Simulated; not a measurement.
Compare A (`O[SiH](Cl)C1=CC1`) with its isomer B (`OC1=C([SiH2]Cl)C1`).

Gas-phase electronic energies from the program, PBE0-D4/def2-TZVP geometries. CBS: MP2 limit from def2 TZ/QZ plus the TZ coupled-cluster correction, frozen cores. Functionals use def2-TZVPP. B3LYP here is the variant with VWN-RPA as its local correlation; programs differ in this. Each species was taken in one conformer, which may not be the lowest.

Question: Which is lower in electronic energy at CCSD(T)/CBS, and by how much? (An estimate is asked.)

Answer: the program gave: A, by 166.0 kJ/mol.

Question: Give E(B) − E(A) in kJ/mol with CCSD(T)/def2-SVP, CCSD(T)/def2-TZVPP, B2PLYP, LDA (SPW92), PBE-D4, PBE0-D4, B3LYP-D4. (Estimate.)

Answer: the program gave: CCSD(T)/def2-SVP 133.4, CCSD(T)/def2-TZVPP 161.4, B2PLYP 157.6, LDA (SPW92) 132.3, PBE-D4 136.7, PBE0-D4 144.3, B3LYP-D4 152.6. None reverses the order clearly.

Question: Does the order hold for the free energy at 298.15 K (harmonic terms from PBE0-D4)? (An estimate is asked.)

Answer: Computed: Yes: G(B) − G(A) = +164.2 kJ/mol, for one conformer each. Modes under 60 cm⁻¹, often nearly free rotors, make the harmonic entropy too high.

Largest T1 diagnostic: 0.011.

From r2SCAN to r2SCAN0 (25 % exact exchange), in def2-TZVPP and without D4, E(B) − E(A) moves by +3.7 kJ/mol. At CCSD(T), def2-SVP lies −32.6 kJ/mol from the extrapolated value and def2-TZVPP −4.6 kJ/mol.

Wall-clock times of runs on species here (11 atoms): PBE-D4/def2-TZVPP single point (2 runs), 1.7 to 3.5 s each; B3LYP-D4/def2-TZVPP single point (2 runs), 3.3 to 8 s each; PBE0-D4/def2-TZVP relaxation (2 runs), 32 to 57 s each; CCSD(T)/def2-TZVPP single point (2 runs), 60 s to 5.7 min each. They ran on 4 threads of Arm Neoverse V1 or Intel Xeon 6975P-C. The hosts were shared, so the times are rough. The program was a development build.
